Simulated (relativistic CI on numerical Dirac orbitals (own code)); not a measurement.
Radial Dirac CI calculation of Mt LXXXVIII.

Command:

```sh
python run_levels.py task.json out
```

Input:

```
atom Mt  Z=109  charge=87  electrons=22
nucleus A=277  rms_radius_fm=601.9620
hamiltonian dirac-coulomb  breit=on  qed=on  c_scale=1
orbitals kli  potential=per-configuration
slater_scale 1
correlation none
mixing on
grid step=0.0125 r_max=2
scf mixing=0.4 start=green max_iterations=69 tolerance=2e-08 node_fill=0.05
configurations
  [Ar] 3d4
  [Ne] 3s2 3p5 3d5
  [Ne] 3s 3p6 3d5
end
```

Output:

```
SCF 1: [Ar] 3d4
 iter      energy (Ha)   residual   last orbital (Ha)
    1    -25141.292188   6.48e+00   -610.06985
    2    -25205.564801   3.82e+00   -551.84832
    3    -25239.084856   9.21e-02   -474.54232
    4    -25239.126722   3.34e-02   -475.44583
    5    -25239.128996   4.58e-04   -474.86829
    6    -25239.129006   9.20e-05   -474.87974
    7    -25239.129004   2.96e-06   -474.87796
    8    -25239.129004   1.16e-07   -474.87790
    9    -25239.129004   8.72e-09   -474.87790
SCF 2: [Ne] 3s2 3p5 3d5
 iter      energy (Ha)   residual   last orbital (Ha)
    1    -25108.103612   6.51e+00   -610.06985
    2    -25173.994516   3.84e+00   -551.43037
    3    -25208.313144   9.63e-02   -473.65284
    4    -25208.359958   3.56e-02   -474.60949
    5    -25208.362729   4.72e-04   -473.99991
    6    -25208.362739   9.59e-05   -474.01173
    7    -25208.362737   3.43e-06   -474.00986
    8    -25208.362737   1.37e-07   -474.00980
    9    -25208.362737   7.67e-09   -474.00979
SCF 3: [Ne] 3s 3p6 3d5
 iter      energy (Ha)   residual   last orbital (Ha)
    1    -25169.475129   6.55e+00   -610.06985
    2    -25236.974050   3.86e+00   -551.24962
    3    -25272.062102   9.68e-02   -473.36119
    4    -25272.113750   3.57e-02   -474.27549
    5    -25272.116001   2.54e-04   -473.65916
    6    -25272.116007   1.20e-05   -473.66467
    7    -25272.116007   3.26e-06   -473.66465
    8    -25272.116007   3.41e-08   -473.66459
    9    -25272.116007   1.28e-08   -473.66458
orbital energies (Ha): 2s -1014.8566  2p1/2 -1349.6070  2p3/2 -1212.7665  3s -447.6252  3p1/2 -533.1706  3p3/2 -501.3191  3d3/2 -492.3037  3d5/2 -474.8779
configuration averages (Ha): Dirac-Coulomb, Breit, QED
  3s2 3p6 3d4                 -25239.129004   28.346378   13.594277
  3s2 3p5 3d5                 -25208.362737   28.090923   13.450451
  3s 3p6 3d5                  -25272.116007   28.489747   13.454033
levels: no., configuration, term, J, E (cm-1), weight
   1 3s 3p6 3d5             3D   3                0.0  0.30
   2 3s 3p6 3d5             3F   2           102047.4  0.25
   3 3s 3p6 3d5             7S   3          3468622.3  0.27
   4 3s 3p6 3d5             3H   6          3607050.9  0.48
   5 3s 3p6 3d5             3F   4          3607518.5  0.25
   6 3s 3p6 3d5             3F   2          3610917.2  0.24
   7 3s 3p6 3d5             3H   5          3665810.2  0.31
   8 3s 3p6 3d5             5D   2          3711005.7  0.24
   9 3s 3p6 3d5             3D   1          3727177.8  0.30
  10 3s 3p6 3d5             1F   3          3743799.5  0.22
  11 3s 3p6 3d5             3G   5          3754494.6  0.40
  12 3s 3p6 3d5             3D   3          3795084.1  0.40
  13 3s 3p6 3d5             3G   4          3826764.8  0.39
  14 3s 3p6 3d5             3F   4          3875378.8  0.43
lowest total energy -25264.204594 Ha
end: converged
```

Against the reference input this run has: nuclear radius 601.962 fm. The reference run ends at -34255.963770 Ha with Breit and QED terms. The iteration limit was 69 against 150. With a changed speed of light or nuclear radius the levels are not those of the real ion, and the QED model is not rescaled. This setting is bad on purpose; its numbers may not be properties of the ion.

Run time about 0.11 s of CPU on one thread of Neoverse-V2 (shared host).
